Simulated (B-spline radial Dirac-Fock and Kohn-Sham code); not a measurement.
# X-ray scattering factor of Nb

System: the Nb atom, configuration 1s2 2s2 2p6 3s2 3p6 3d10 4s2 4p6 4d5 (an excited configuration).

The computed values come from a B-spline atomic structure program: relativistic Hartree-Fock (Dirac-Fock) wave functions, averaged over the configuration. f₀ is the Fourier transform of the spherical electron density, S the Waller-Hartree incoherent function, and s = sin θ/λ. The electron scattering factor follows from the Mott-Bethe formula f_e = 0.023934 Å⁻¹·(Z − f₀)/s².

```tsv
s (Å⁻¹)	f₀	S	f_e (Å)
0	41.000	0.000	–
0.05	40.050	1.276	9.097
0.1	37.771	3.703	7.727
0.15	35.053	5.889	6.326
0.2	32.364	7.778	5.167
0.25	29.879	9.539	4.259
0.3	27.661	11.222	3.547
0.35	25.723	12.820	2.985
0.4	24.048	14.313	2.536
0.45	22.599	15.683	2.175
0.5	21.332	16.922	1.883
0.6	19.168	19.033	1.451
0.7	17.285	20.779	1.158
0.8	15.550	22.304	0.952
0.9	13.928	23.690	0.800
1	12.438	24.968	0.684
1.1	11.107	26.147	0.591
1.2	9.953	27.230	0.516
1.4	8.176	29.127	0.401
1.6	6.996	30.700	0.318
1.8	6.222	31.996	0.257
2	5.685	33.069	0.211
2.5	4.712	35.087	0.139
3	3.850	36.497	0.099
3.5	3.075	37.501	0.074
4	2.455	38.210	0.058
5	1.690	39.085	0.038
6	1.331	39.596	0.026
```

f₀ starts at the number of electrons, 41, and has fallen to half at s ≈ 0.54 Å⁻¹. The sum of ⟨r²⟩ over the electrons is 55.10 bohr². It fixes the forward electron scattering factor, f_e(0) = (a₀/3)Σ⟨r²⟩ = 9.718 Å.
